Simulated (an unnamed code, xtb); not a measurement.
One start, two levels: Ga2F4, start arrangement: two monomers face to face.

```xyz
6

Ga    -0.5315    -1.1267    -1.1859
Ga     0.5315     1.1267     1.1859
F     -0.6260     0.1902    -2.3947
F     -0.4371    -2.4436     0.0228
F     -1.1682     1.4351     1.6548
F      2.2313     0.8183     0.7171
```
Charge 0, spin multiplicity 1.

With GFN2-xTB (xtb 6.7.1) the first stationary point (minimum) lies 141.2 kJ/mol below the start; the atoms rearrange to a network that is three-dimensional, 5 bonds (4 F with 1 neighbour, 2 Ga with 3 neighbours), SMILES [F][Ga]([F])[Ga]([F])[F]; point group D2d.

**Question.** What does PBE-D3(BJ)/def2-TZVP, restricted in the unnamed code give from the same start?

**Answer.** The same connectivity: the first stationary point (minimum) lies 300.9 kJ/mol below the start; the atoms rearrange to a network that is three-dimensional, 5 bonds (4 F with 1 neighbour, 2 Ga with 3 neighbours), SMILES [F][Ga]([F])[Ga]([F])[F]; point group D2d.
Bond lengths (Å): Ga1–Ga2 2.436, Ga1–F3 1.763, Ga1–F4 1.763, Ga2–F5 1.763, Ga2–F6 1.763; angles (°): Ga2–Ga1–F3 122.9, Ga2–Ga1–F4 122.9, F3–Ga1–F4 114.3, Ga1–Ga2–F5 122.9, Ga1–Ga2–F6 122.9, F5–Ga2–F6 114.3.  Bonds are judged by distance (1.2 times the sum of covalent radii, 1.32 for bridging hydrogen, 1.5 where pieces are held stiffly; atoms across a flat four-ring of two O, N, S or halogen bridges, and doubly bridged s-block atoms, are not joined).
